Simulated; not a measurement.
Computed order of ionisation of strontium. At each step one electron was removed from each of the four highest sub-shells of the ion before, moves of one valence electron (up to charge 6) and the configuration listed by NIST were tried, and the lowest configuration was kept. All-electron calculation, non-relativistic Kohn-Sham, PBE, spin-polarised, spherical densities, point nucleus. Program: a radial shooting solver on a logarithmic mesh with Libxc functionals. Open shells are filled with parallel spins first.

species  lowest configuration found  NIST configuration  margin to the next tried (eV)  IE (eV)  NIST IE (eV)       kind
Sr                         [Kr] 5s2                same                          1.611    5.618         5.695       exp.
Sr+                        [Kr] 5s1                same                          1.429   11.020        11.030       exp.
Sr2+                           [Kr]                same                         23.915   42.906        42.884       exp.
Sr3+              [Ar] 3d10 4s2 4p5                same                         17.358   56.203        56.280  semi-emp.
Sr4+              [Ar] 3d10 4s2 4p4                same                         17.929   69.915            71  semi-emp.
Sr5+              [Ar] 3d10 4s2 4p3                same                         18.519   88.832            88     theory
Sr6+              [Ar] 3d10 4s2 4p2                same                         14.260   104.36           104     theory
Sr7+              [Ar] 3d10 4s2 4p1                same                         15.972   120.08         121.2  semi-emp.
Sr8+                  [Ar] 3d10 4s2                same                         18.095   156.58         158.3  semi-emp.
Sr9+                  [Ar] 3d10 4s1                same                         120.77   176.11         177.3       exp.
Sr10+                     [Ar] 3d10                same                         124.72   325.52         324.1       exp.
Sr11+                      [Ar] 3d9                same                         122.44   367.65           362     theory
Sr12+                      [Ar] 3d8                same                         121.62   411.29           408     theory
Sr13+                      [Ar] 3d7                same                         120.56   456.35           454     theory

Reference values: NIST Atomic Spectra Database (exp. = measured, semi-emp. = semi-empirical, theory = theoretical value adopted there). Relativity is left out here, which matters for elements this heavy. Open shells are spherical and high-spin; term and fine-structure splittings are not resolved.

Timing: 15 timed runs behind this needed 0.14 to 5.2 s of wall time each (median 0.19 s), on one thread (processor not recorded).
